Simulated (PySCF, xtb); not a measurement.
CH₅Ge₂N, SMILES [GeH2]1[GeH2][CH]=[N]1.

GFN2-xTB (xtb) at its own geometry gives an orbital gap of 2.56 eV and a dipole moment of 2.22 D.

Geometry: B3LYP-D3(BJ)/def2-SVP. This is a generated structure with no PubChem entry under its InChIKey; it may be hypothetical.

**Question.** What does ωB97X/def2-TZVP run with PySCF give? (Estimate from the structure and the level; the computed values follow.)

**Answer.** gap 10.21 eV (levels -8.82 and 1.38 eV), dipole 1.94 D.
